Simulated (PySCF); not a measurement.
H6BN, charge +1, doublet, geometry from GFN2-xTB (a state made from the parent by changing its charge; the spin is typed, not shown lowest); DF-MP2/def2-SVP in PySCF.

A correct input:

PySCF was given this input:
```python
from pyscf import gto, scf, mp

mol = gto.M(
    atom='''
B    -0.850512    0.065252   -0.062168
N     0.703578   -0.080090    0.024273
H    -1.309547   -0.646287   -0.872303
H    -1.204596    1.221323   -0.094254
H    -1.376036    0.055122    1.027156
H     0.953319   -1.049404    0.243907
H     1.138261    0.527652    0.722744
H     1.126108    0.125969   -0.886324
''',
    basis='def2-svp',
    charge=1,
    spin=1,
    verbose=3,
)

mf = scf.UHF(mol)
mf = mf.density_fit(auxbasis='def2-universal-jkfit')
mf.kernel()

pt = mp.MP2(mf, frozen=2)
pt.kernel()
print('E(MP2) = %.10f' % pt.e_tot)
```

It converges to -82.50793 Eh.

Edit:
```diff
-pt = mp.MP2(mf, frozen=2)
+pt = mp.MP2(mf)
 pt.kernel()
```

Question: What does the program do after this edit?

Answer: frozen was left out, so core electrons are correlated in a valence basis. The run ends without an error, but with the wrong result: -82.51382 Eh against -82.50793 Eh for the correct input (-3.70 kcal/mol). Signs: MP2 correlation energy -0.2789 Eh in place of -0.2730 Eh.

Edit:
```diff
-pt = mp.MP2(mf, frozen=2)
+pt = mp.MP2(mf, frozen=[1, 2])
 pt.kernel()
```

Question: What happens when this is run?

Answer: The frozen orbitals were listed from 1, but PySCF counts from 0. The run ends without an error, but with the wrong result: -82.45432 Eh against -82.50793 Eh for the correct input (33.65 kcal/mol). Signs: MP2 correlation energy -0.2194 Eh in place of -0.2730 Eh.

Edit:
```diff
-pt = mp.MP2(mf, frozen=2)
-pt.kernel()
+pt = mp.MP2(mf)
+pt.kernel(2)
 print('E(MP2) = %.10f' % pt.e_tot)
```

Question: What does the program do after this edit?

Answer: The core count was passed to kernel() in place of the constructor. The run ends without an error, but with the wrong result: -82.51382 Eh against -82.50793 Eh for the correct input (-3.70 kcal/mol). Signs: MP2 correlation energy -0.2789 Eh in place of -0.2730 Eh.
